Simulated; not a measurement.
Lv I, configuration [Rn] 5f13 6d10 7s2 7p5 (a chosen configuration; the ground configuration is not known). Method: scalar-relativistic Kohn-Sham, LDA (Slater exchange, Perdew-Wang correlation), spin-polarised, spherical densities, point nucleus; open shells are filled with parallel spins first (spin-orbit coupling, left out, can overturn this in heavy ions); computed with a radial shooting solver on a logarithmic mesh with Libxc functionals.

Normalised radial functions P(r) = r R(r), r in bohr:

r	6p down	6d up	6d down
0.0004332	0.0023	0.0000	0.0000
0.0005084	0.0029	0.0000	0.0000
0.0005966	0.0037	0.0000	0.0000
0.0006946	0.0046	0.0000	0.0000
0.0008151	0.0058	0.0000	0.0000
0.0009565	0.0074	0.0000	0.0000
0.001122	0.0094	0.0001	0.0001
0.001317	0.0119	0.0001	0.0001
0.001546	0.0151	0.0001	0.0001
0.0018	0.0189	0.0002	0.0002
0.002112	0.0238	0.0003	0.0003
0.002478	0.0300	0.0004	0.0004
0.002908	0.0376	0.0007	0.0007
0.003413	0.0471	0.0010	0.0010
0.004005	0.0586	0.0015	0.0015
0.004662	0.0719	0.0022	0.0022
0.005471	0.0885	0.0032	0.0032
0.006421	0.1081	0.0048	0.0048
0.007535	0.1306	0.0071	0.0071
0.008842	0.1559	0.0105	0.0105
0.01038	0.1832	0.0153	0.0153
0.01208	0.2096	0.0218	0.0218
0.01418	0.2357	0.0313	0.0313
0.01664	0.2568	0.0444	0.0444
0.01952	0.2682	0.0620	0.0620
0.02291	0.2642	0.0851	0.0851
0.02667	0.2404	0.1125	0.1125
0.0313	0.1892	0.1470	0.1470
0.03673	0.1082	0.1859	0.1858
0.0431	-0.0003	0.2254	0.2253
0.05058	-0.1257	0.2592	0.2591
0.05936	-0.2476	0.2781	0.2780
0.0691	-0.3331	0.2716	0.2715
0.08109	-0.3585	0.2280	0.2279
0.09516	-0.2909	0.1398	0.1397
0.1117	-0.1245	0.0097	0.0096
0.131	0.1104	-0.1439	-0.1439
0.1538	0.3439	-0.2853	-0.2851
0.179	0.4780	-0.3651	-0.3650
0.2101	0.4470	-0.3496	-0.3494
0.2465	0.2139	-0.2118	-0.2117
0.2893	-0.1568	0.0263	0.0263
0.3395	-0.5163	0.2947	0.2946
0.3953	-0.6871	0.4864	0.4862
0.4638	-0.5755	0.5328	0.5326
0.5443	-0.1754	0.3784	0.3785
0.6388	0.3739	0.0540	0.0546
0.7496	0.8736	-0.3474	-0.3464
0.8797	1.1628	-0.7107	-0.7099
1.024	1.1907	-0.9364	-0.9362
1.202	1.0098	-1.0101	-1.0109
1.41	0.7236	-0.9323	-0.9334
1.655	0.4419	-0.7568	-0.7575
1.942	0.2297	-0.5471	-0.5467
2.279	0.1008	-0.3536	-0.3525
2.653	0.0388	-0.2101	-0.2089
3.114	0.0117	-0.1079	-0.1071
3.654	0.0028	-0.0485	-0.0481
4.288	0.0005	-0.0187	-0.0186
5.032	0.0001	-0.0061	-0.0061
5.905	0.0000	-0.0016	-0.0016
6.874	0.0000	-0.0004	-0.0004
8.067	0.0000	-0.0001	-0.0001
9.467	0.0000	0.0000	0.0000

6p down: eigenvalue -101.47 eV, 4 radial nodes at r = 0.0431, 0.122, 0.271, 0.574 bohr, <r> = 1.04 bohr, 90 % of the charge inside 1.46 bohr. 6d up: eigenvalue -31.362 eV, 3 radial nodes at r = 0.113, 0.285, 0.653 bohr, <r> = 1.36 bohr, 90 % of the charge inside 1.98 bohr. 6d down: eigenvalue -31.068 eV, 3 radial nodes at r = 0.113, 0.285, 0.653 bohr, <r> = 1.36 bohr, 90 % of the charge inside 1.98 bohr.

Time and hardware: the calculation behind this took 0.41 s of wall time on one thread (processor not recorded).
